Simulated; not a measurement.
Values are calculated unless marked as measured or tabulated.
Species: Mc. Configuration: [Rn] 5f14 6d10 7s2 7p(up 2.625, down 0.375) (fractional occupations, a model configuration).

Code: a radial shooting solver on a logarithmic mesh with Libxc functionals. Model: scalar-relativistic Kohn-Sham, PBE, spin-polarised, spherical densities, finite nucleus; Fermi nuclear charge, rms radius 6.1 fm (estimated from 0.836 A^(1/3) + 0.57 fm).

Energy parts (eV):
part                       energy
total                 -1372176.61
kinetic                1862098.65
electron-nucleus      -3697833.74
Hartree                 483113.10
exchange-correlation    -19554.61

Orbitals (lengths in bohr, moments of r in powers of bohr; r(max) is where P^2 peaks):
| orbital | occ. | eigenvalue (eV) | <1/r> | r(max) | <r^2> |
|---|---|---|---|---|---|
| 1s up | 1 | -206853.3 | 201.2 | 0.004877 | 0.0001275 |
| 1s down | 1 | -206853.3 | 201.2 | 0.004877 | 0.0001275 |
| 2s up | 1 | -42694.31 | 47.48 | 0.03246 | 0.001846 |
| 2s down | 1 | -42694.31 | 47.48 | 0.03246 | 0.001846 |
| 2p up | 3 | -31419.09 | 32.56 | 0.03070 | 0.001988 |
| 2p down | 3 | -31419.08 | 32.56 | 0.03070 | 0.001988 |
| 3s up | 1 | -11523.62 | 16.76 | 0.09458 | 0.01210 |
| 3s down | 1 | -11523.61 | 16.76 | 0.09458 | 0.01210 |
| 3p up | 3 | -8527.792 | 12.76 | 0.1042 | 0.01490 |
| 3p down | 3 | -8527.783 | 12.76 | 0.1042 | 0.01490 |
| 3d up | 5 | -6811.633 | 11.41 | 0.08664 | 0.01282 |
| 3d down | 5 | -6811.625 | 11.41 | 0.08664 | 0.01282 |
| 4s up | 1 | -3341.346 | 7.304 | 0.2100 | 0.05397 |
| 4s down | 1 | -3341.334 | 7.304 | 0.2100 | 0.05397 |
| 4p up | 3 | -2373.389 | 5.822 | 0.2376 | 0.06975 |
| 4p down | 3 | -2373.376 | 5.822 | 0.2376 | 0.06975 |
| 4d up | 5 | -1721.346 | 5.189 | 0.2407 | 0.07538 |
| 4d down | 5 | -1721.334 | 5.189 | 0.2407 | 0.07538 |
| 4f up | 7 | -1129.991 | 4.818 | 0.2023 | 0.06765 |
| 4f down | 7 | -1129.979 | 4.818 | 0.2023 | 0.06765 |
| 5s up | 1 | -894.0217 | 3.470 | 0.4171 | 0.2061 |
| 5s down | 1 | -893.9991 | 3.470 | 0.4171 | 0.2061 |
| 5p up | 3 | -569.7121 | 2.796 | 0.4818 | 0.2809 |
| 5p down | 3 | -569.6918 | 2.796 | 0.4819 | 0.2809 |
| 5d up | 5 | -329.6904 | 2.393 | 0.5290 | 0.3576 |
| 5d down | 5 | -329.6641 | 2.393 | 0.5289 | 0.3576 |
| 5f up | 7 | -111.8428 | 1.973 | 0.5767 | 0.4972 |
| 5f down | 7 | -111.8060 | 1.973 | 0.5767 | 0.4972 |
| 6s up | 1 | -176.3312 | 1.605 | 0.8168 | 0.8260 |
| 6s down | 1 | -176.2707 | 1.605 | 0.8168 | 0.8261 |
| 6p up | 3 | -85.7714 | 1.229 | 0.9940 | 1.297 |
| 6p down | 3 | -85.7214 | 1.229 | 0.9942 | 1.295 |
| 6d up | 5 | -21.7300 | 0.8782 | 1.253 | 2.493 |
| 6d down | 5 | -21.4729 | 0.8848 | 1.251 | 2.443 |
| 7s up | 1 | -18.7280 | 0.6217 | 1.814 | 4.800 |
| 7s down | 1 | -17.9033 | 0.6311 | 1.798 | 4.685 |
| 7p up | 2.625 | -4.6989 | 0.3857 | 2.660 | 12.12 |
| 7p down | 0.375 | -3.4749 | 0.3807 | 2.644 | 12.85 |

The highest occupied level is 7p down at -3.475 eV. The spin density at the nucleus is -132.8 e/bohr^3 (1s -3.5, 2s 1.8, 3s 1.0, 4s 0.2, 5s 1.0, 6s 2.1, 7s -135.3). Summed over all electrons, <r^2> = 95.35 bohr^2, which gives a Langevin (diamagnetic) susceptibility term of -75.5 x 10^-6 cm^3/mol. The electron density at the nucleus is 5.385e+07 e/bohr^3 (large components only). The density falls to 0.001 e/bohr^3 at r = 4.90 bohr.

The calculation behind this took 0.51 s on one thread (processor not recorded).
